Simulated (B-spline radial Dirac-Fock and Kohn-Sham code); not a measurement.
Compton profile of Th²⁸⁺

System: the Th²⁸⁺ ion, [Kr] 4d10 4f14 5s2.

The run's input, task.json:

```json
{"items": [{
  "Z": 90,
  "q": 28,
  "cfg": [[1, 0, 2], [2, 0, 2], [2, 1, 6], [3, 0, 2], [3, 1, 6], [3, 2, 10], [4, 0, 2], [4, 1, 6], [4, 2, 10], [4, 3, 14], [5, 0, 2]],
  "A": 232,
  "rrms": 5.7848,
  "do": ["scatter"],
  "s": [0.0, 0.06, 0.08, 0.1, 0.12, 0.15, 0.19, 0.23, 0.29, 0.36, 0.45, 0.56, 0.7, 0.87, 1.09, 1.36, 1.69, 2.11, 2.63, 3.28, 4.08, 5.09, 6.35],
  "pz": [0, 0.1, 0.15, 0.21, 0.31, 0.44, 0.65, 0.94, 1.4, 2.0, 2.9, 4.2, 6.1, 8.8, 13.0, 19.0, 27.0, 39.0, 57.0, 82.0, 120.0],
  "hv_scatter": [2000, 5000, 10000, 17479.3, 50000, 100000, 200000, 1000000]
}]}
```

Command: `python xray_run.py task.json out`

These are calculated numbers from a B-spline atomic structure program; the model is the impulse approximation on relativistic Hartree-Fock (Dirac-Fock) wave functions, averaged over the configuration. pz is in atomic units of momentum; subshell profiles are per electron, for a selection of subshells; open shells are spread over both j values by their weights.

| pz | J total | J 1s1/2 | J 2p1/2 | J 4s1/2 | J 5s1/2 |
| --- | --- | --- | --- | --- | --- |
| 0 | 3.165 | 0.00769 | 0.0133 | 0.118 | 0.211 |
| 0.31 | 3.153 | 0.00769 | 0.0133 | 0.117 | 0.206 |
| 0.44 | 3.140 | 0.00769 | 0.0133 | 0.116 | 0.201 |
| 0.65 | 3.112 | 0.00769 | 0.0133 | 0.114 | 0.189 |
| 0.94 | 3.060 | 0.00769 | 0.0133 | 0.111 | 0.168 |
| 1.4 | 2.956 | 0.00768 | 0.0133 | 0.102 | 0.127 |
| 2 | 2.813 | 0.00768 | 0.0133 | 0.0874 | 0.0777 |
| 2.9 | 2.631 | 0.00767 | 0.0133 | 0.0632 | 0.0365 |
| 4.2 | 2.392 | 0.00765 | 0.0132 | 0.0338 | 0.0285 |
| 6.1 | 1.915 | 0.00761 | 0.0132 | 0.0147 | 0.0173 |
| 8.8 | 1.246 | 0.00752 | 0.0131 | 0.0125 | 0.00419 |
| 13 | 0.6667 | 0.00733 | 0.0127 | 0.00614 | 0.00285 |
| 19 | 0.3253 | 0.00694 | 0.0115 | 0.00132 | 0.000457 |
| 27 | 0.1510 | 0.00629 | 0.00887 | 0.00105 | 0.000332 |
| 39 | 0.06014 | 0.00516 | 0.00501 | 0.000227 | 7.54e-05 |
| 57 | 0.02128 | 0.00354 | 0.00181 | 3.90e-05 | 1.17e-05 |
| 82 | 0.007693 | 0.00195 | 0.000463 | 3.26e-05 | 9.77e-06 |
| 120 | 0.002475 | 0.000790 | 8.60e-05 | 1.36e-05 | 4.08e-06 |

J(0) = 3.165. The 5s1/2 subshell gives the largest part, 13 %.

Mean momentum ⟨p⟩ by subshell (a.u.): 1s1/2 107, 2s1/2 38.0, 2p1/2 49.4, 2p3/2 40.3, 3s1/2 18.9, 3p1/2 22.5, 3p3/2 19.8, 3d3/2 23.8, 3d5/2 23.0, 4s1/2 10.2, 4p1/2 11.4, 4p3/2 10.3, 4d3/2 11.6, 4d5/2 11.3, 4f5/2 12.4, 4f7/2 12.2, 5s1/2 5.80.
